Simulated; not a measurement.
Ac81+, 8 electrons, occupied as [He] 2s2 2p4.

Method: scalar-relativistic Kohn-Sham, r2SCAN, spin-polarised, spherical densities, finite nucleus; open shells are filled with parallel spins first (spin-orbit coupling, left out, can overturn this in heavy ions); meta-GGA in the generalised Kohn-Sham scheme; Fermi nuclear charge, rms radius 5.6697 fm; computed with a radial shooting solver on a logarithmic mesh with Libxc functionals.

Energy parts (Ry):
total: -29903.0944
kinetic: 37033.3487
electron-nucleus: -68046.4434
Hartree: 1398.8112
exchange-correlation: -288.8110

Orbitals (lengths in bohr, moments of r in powers of bohr; r(90%) holds 90 % of the orbital's charge):
orbital	occ.	eigenvalue (Ry)	<r>	r(90%)	<1/r>	<r^2>
1s up	1	-8549.440	0.01431	0.0264	115.8	0.0002863
1s down	1	-8545.103	0.01430	0.0264	115.9	0.0002860
2s up	1	-2072.904	0.05889	0.0915	27.94	0.004113
2s down	1	-2066.642	0.05896	0.0917	27.89	0.004124
2p up	3	-1846.261	0.05399	0.0878	23.73	0.003553
2p down	1	-1838.707	0.05409	0.0880	23.70	0.003568
3s up	0	-860.5376	0.1408	0.205	11.39	0.02266
3s down	0	-857.9239	0.1411	0.206	11.35	0.02276
3p up	0	-794.5693	0.1402	0.208	10.18	0.02278
3p down	0	-791.7876	0.1406	0.209	10.15	0.02291

The highest occupied level is 2p down at -25017 eV. For comparison, the ionisation energy in NIST's Atomic Spectra Database is 24340 eV (theoretical). In exact Kohn-Sham theory the highest level is minus the ionisation energy, but local and semilocal functionals leave it too shallow, through self-interaction and a potential that decays too fast; potentials with the right tail come closer. Spin moment in Bohr magnetons: 2. The spin density at the nucleus is -516 e/bohr^3 (1s -1938, 2s 1422). The electron density at the nucleus is 5.141e+06 e/bohr^3 (large components only). Summed over all electrons, <r^2> = 0.02304 bohr^2, which gives a Langevin (diamagnetic) susceptibility term of -0.0182 x 10^-6 cm^3/mol. The density falls to 0.001 e/bohr^3 at r = 0.26 bohr.

The run behind this took 0.1 s (wall time) on one thread (processor not recorded).
